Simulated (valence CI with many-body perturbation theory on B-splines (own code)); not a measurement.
# Cf85+: what each term of the Hamiltonian does

Computed by relativistic CI+MBPT: three valence electrons over a frozen Dirac-Fock core [Ne], a basis of 11 s, 11 p, 9 d, 7 f, 5 g, 2 h, 1 i functions for each j, with the one-electron correlation potential Σ1, the two-electron term Σ2, the three-electron term Σ3, Breit, model QED; selected CI, second order for the rest (own B-spline code, finite nucleus).

No measured spectrum was set against this ion. As an estimate, large intervals hold to a few tenths of a per cent, small ones and those within an open d or f shell to about a per cent.

Each rung adds one term. CI alone is the Dirac-Coulomb CI over the frozen core; QED comes last and gives the full result, which names the levels. Energies are above (3s^2 3p1/2) J=1/2 on the same rung, in × 10³ cm⁻¹.

Levels are named by their leading jj configuration (3d3/2^4 stands for four electrons in 3d with j = 3/2), which in mixed levels can hold well under half, so a name can repeat and another be missing. Letters in brackets count levels of one name in rising energy.

```
                     Level  CI alone
        (3s 3p1/2^2) J=1/2    2192.7
        (3s^2 3p3/2) J=3/2     11898
(3s 3p1/2 3p3/2) J=3/2 [a]     13711
    (3s 3p1/2 3p3/2) J=5/2     13949
(3s 3p1/2 3p3/2) J=3/2 [b]     14126
    (3s 3p1/2 3p3/2) J=1/2     14288
        (3s^2 3d3/2) J=3/2     14711
(3s 3p1/2 3d3/2) J=3/2 [a]     16150
     (3p1/2^2 3p3/2) J=3/2     16372
    (3s 3p1/2 3d3/2) J=5/2     16412
    (3s 3p1/2 3d3/2) J=1/2     16729
(3s 3p1/2 3d3/2) J=3/2 [b]     16885
        (3s^2 3d5/2) J=5/2     16993
     (3p1/2^2 3d3/2) J=3/2     18800
(3s 3p1/2 3d5/2) J=5/2 [a]     18848
    (3s 3p1/2 3d5/2) J=7/2     19055
```

Task: What do these energies become with core correlation, Breit and QED?

Result: (3s 3p1/2^2) J=1/2 2189.9 (-2.88); (3s^2 3p3/2) J=3/2 11775 (-122.61); (3s 3p1/2 3p3/2) J=3/2 [a] 13585 (-125.92); (3s 3p1/2 3p3/2) J=5/2 13804 (-144.32); (3s 3p1/2 3p3/2) J=3/2 [b] 13982 (-143.73); (3s 3p1/2 3p3/2) J=1/2 14156 (-131.66); (3s^2 3d3/2) J=3/2 14549 (-161.80); (3s 3p1/2 3d3/2) J=3/2 [a] 15988 (-161.89); (3p1/2^2 3p3/2) J=3/2 16221 (-150.83); (3s 3p1/2 3d3/2) J=5/2 16228 (-183.93); (3s 3p1/2 3d3/2) J=1/2 16562 (-167.59); (3s 3p1/2 3d3/2) J=3/2 [b] 16717 (-168.02); (3s^2 3d5/2) J=5/2 16784 (-208.34); (3p1/2^2 3d3/2) J=3/2 18628 (-172.11); (3s 3p1/2 3d5/2) J=5/2 [a] 18638 (-209.79); (3s 3p1/2 3d5/2) J=7/2 18822 (-232.32).

Task: How does the ionisation energy move along the ladder, and which term matters most?

Result: CI alone 13690, + Σ1 13691, + Σ2 13692, + Σ3 13691, + Breit 13662, + QED 13659 eV. The largest step is Breit, -30 eV. NIST lists 13660 ± 220 eV (theoretical).

Cost: the run behind this took 94 s (wall time) on one thread of Arm Neoverse V1. The host was shared, so the time is rough.
